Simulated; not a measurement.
All-electron atom: La2+ in [Xe] 5d1 (the NIST ground configuration).

All-electron calculation, scalar-relativistic Kohn-Sham, SCAN, spin-polarised, spherical densities, finite nucleus; open shells are filled with parallel spins first (spin-orbit coupling, left out, can overturn this in heavy ions); meta-GGA in the generalised Kohn-Sham scheme; Fermi nuclear charge, rms radius 4.855 fm. Program: a radial shooting solver on a logarithmic mesh with Libxc functionals.

Energy parts (Ry):
| part | energy |
|---|---|
| total | -16987.7241 |
| kinetic | 17968.6915 |
| electron-nucleus | -41055.4172 |
| Hartree | 6506.8681 |
| exchange-correlation | -407.8666 |

Orbitals (lengths in bohr, moments of r in powers of bohr; r(90%) holds 90 % of the orbital's charge):
| orbital | occ. | eigenvalue (Ry) | <1/r> | r(90%) |
|---|---|---|---|---|
| 1s down | 1 | -2853.622 | 62.01 | 0.0452 |
| 1s up | 1 | -2853.622 | 62.01 | 0.0452 |
| 2s up | 1 | -456.4969 | 14.30 | 0.166 |
| 2s down | 1 | -456.4947 | 14.30 | 0.166 |
| 2p up | 3 | -408.9476 | 13.55 | 0.153 |
| 2p down | 3 | -408.9458 | 13.55 | 0.153 |
| 3s up | 1 | -98.97669 | 5.187 | 0.418 |
| 3s down | 1 | -98.97564 | 5.187 | 0.418 |
| 3p up | 3 | -83.67177 | 4.908 | 0.424 |
| 3p down | 3 | -83.67054 | 4.908 | 0.424 |
| 3d up | 5 | -61.73943 | 4.646 | 0.407 |
| 3d down | 5 | -61.73732 | 4.646 | 0.407 |
| 4s up | 1 | -20.94949 | 2.145 | 0.938 |
| 4s down | 1 | -20.94456 | 2.145 | 0.939 |
| 4p up | 3 | -15.94201 | 1.981 | 1.01 |
| 4p down | 3 | -15.93766 | 1.980 | 1.01 |
| 4d up | 5 | -8.68601 | 1.722 | 1.15 |
| 4d down | 5 | -8.68174 | 1.722 | 1.15 |
| 5s up | 1 | -3.87627 | 0.8415 | 2.25 |
| 5s down | 1 | -3.84993 | 0.8466 | 2.24 |
| 5p up | 3 | -2.62940 | 0.7246 | 2.61 |
| 5p down | 3 | -2.58551 | 0.7323 | 2.58 |
| 5d up | 1 | -1.08191 | 0.4999 | 3.88 |

The highest occupied level is 5d up at -14.720 eV. The electron density at the nucleus is 3.646e+05 e/bohr^3 (large components only).

Empty levels of this run are not shown, since the potential may be unsettled where no density lies.

Run time: the run behind this took 0.27 s (wall time) on one thread (processor not recorded).
